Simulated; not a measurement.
Reaction (redistribution): `[SiH3][O][In]([Cl])[Cl]` + `CC(=N)[SeH]` → `N=C([SiH3])[SeH]` + `C[O][In]([Cl])[Cl]`

Computed with an electronic-structure code on PBE0-D4/def2-TZVP structures; ΔE is electronic, products minus reactants. CBS: MP2 limit from def2 TZ/QZ plus the TZ coupled-cluster correction, frozen cores. DFT in def2-TZVPP. B3LYP here is the variant with VWN-RPA as its local correlation; programs differ in this. Elements past krypton have def2 core potentials. For In, Se outer-core shells are correlated without core-valence functions, which leaves a few kJ/mol of doubt a bond. Scalar relativity is left out up to krypton. One conformer a species, not always the lowest.

```json
{"level": "r2SCAN-D4", "ΔE (kcal/mol)": "45.2"}
{"level": "ωB97M-V", "ΔE (kcal/mol)": "45.5"}
{"level": "r2SCAN", "ΔE (kcal/mol)": "45.2"}
{"level": "B3LYP", "ΔE (kcal/mol)": "44.4"}
{"level": "HF/def2-TZVPP", "ΔE (kcal/mol)": "50.4"}
{"level": "MP2/def2-TZVPP", "ΔE (kcal/mol)": "48.2"}
{"level": "MP2/def2-QZVPP", "ΔE (kcal/mol)": "48.5"}
{"level": "CCSD/CBS(def2)", "ΔE (kcal/mol)": "47.2"}
```

Problem. What does CCSD(T)/CBS give? (Estimate.)

Solution. Computed: +46.4 kcal/mol. The listed levels differ from it by -1.2, -0.9, -1.2, -2.0, 4.0, 1.8, 2.1, 0.8 kcal/mol.

Largest T1 diagnostic among the species: 0.015.

In def2-TZVPP, CCSD(T) changes the Hartree–Fock value by −4.4 kcal/mol (the triples alone add −0.9 kcal/mol) and MP2 changes it by −2.2 kcal/mol. From PBE to PBE0 (25 % exact exchange), in def2-TZVPP and without D4, ΔE moves by +3.1 kcal/mol.

CCSD(T)/CBS has its own doubt, a few kJ/mol and more with outer-core shells, so smaller differences from it don't rank the levels.

Wall-clock times of runs on species here (8 to 9 atoms): PBE0-D4/def2-TZVPP single point (4 runs), 2.2 to 4.2 s each; B97M-V/def2-TZVPP single point (3 runs), 7 to 11 s each; PBE0-D4/def2-TZVP relaxation (4 runs), 16 to 65 s each; PBE0-D4/def2-TZVP vibrational analysis (3 runs), 84 s to 2.5 min each. They ran on 4 threads of Arm Neoverse V1 or Arm Neoverse V2. The hosts were shared with other jobs. The program was a development build.
